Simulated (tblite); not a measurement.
C₆H₈F₂Se.
Atom-mapped SMILES: `[CH2:1]=[CH:2][C@@H:3]1[C@H:4]([F:5])[Se:6][C@H:7]1[CH2:8][F:9]` (hydrogens: H10, H11 on C1; H12 on C2; H13 on C3; H14 on C4; H15 on C7; H16, H17 on C8)

Computed with GFN2-xTB (tblite), gas phase: L-BFGS steps from a force-field or distance-geometry start until the largest atomic force falls under 0.01 eV/Å.

Geometry at step 3:
```
atom  x, y, z in Å
C1      2.3210   -0.4428   -1.1736
C2      1.4484   -0.5194   -0.1878
C3      0.0825    0.1052   -0.2633
C4      0.0982    1.6466   -0.2327
F5      1.2981    2.1841    0.0505
Se6    -1.1054    1.8046    1.3496
C7     -0.8052   -0.1348    0.9655
C8     -2.1155   -0.8186    0.6831
F9     -1.8782   -2.1105    0.3052
H10     2.0802    0.0744   -2.0856
H11     3.2904   -0.8962   -1.0931
H12     1.7111   -1.0413    0.7201
H13    -0.4204   -0.2313   -1.1811
H14    -0.3421    2.1245   -1.1116
H15    -0.2708   -0.5828    1.8011
H16    -2.6566   -0.3227   -0.1301
H17    -2.7426   -0.8269    1.5739
```

**Question.** What forces act on the atoms?

**Answer.** 
```
atom  Fx (eV/Å)  Fy (eV/Å)  Fz (eV/Å)
  C1     -0.092     -0.014      0.007
  C2     -0.095      0.006     -0.070
  C3     -0.010     -0.008      0.069
  C4     -0.184     -0.097      0.098
  F5      0.208      0.186     -0.238
 Se6     -0.037     -0.027     -0.011
  C7      0.022      0.278      0.053
  C8      0.002      0.020      0.005
  F9     -0.125     -0.216     -0.052
 H10      0.103      0.003     -0.096
 H11      0.085      0.033     -0.069
 H12     -0.112      0.049      0.091
 H13      0.090      0.008      0.130
 H14      0.262      0.178     -0.050
 H15     -0.007     -0.194      0.040
 H16      0.027     -0.063     -0.069
 H17     -0.137     -0.143      0.162
```

The largest, 0.37 eV/Å, acts on F5; the rms over all components is 0.114 eV/Å. The forces sum to zero within rounding, as they must for an isolated molecule in no field.

**Question.** Give the force on F5 in Eh/bohr and in nN.

**Answer.** 0.367 eV/Å ÷ 51.422 = 0.00713 Eh/bohr, and 0.367 eV/Å × 1.602 = 0.59 nN.

**Question.** How far is this geometry from the end of the optimisation?

**Answer.** 0.119 eV above it, and 0.634 Å rms away after alignment. The bonds farthest from their final lengths, with half the difference of the two atoms' forces along the bond (positive lengthens):

```
  bond  now (Å)  final (Å)  force along bond (eV/Å)
 C4–F5    1.345      1.356                    +0.20
 C2–C3    1.504      1.493                    -0.04
 C7–C8    1.505      1.512                    +0.07
C8–H17    1.089      1.096                    +0.10
 C8–F9    1.367      1.373                    +0.11
 C3–C7    1.535      1.540                    -0.04
```

The angle farthest from its final value is Se6–C7–C8, 110.2° against 114.7°.

Of the 2 listed bonds off by 0.010 Å or more, this force points towards the final length in 2.
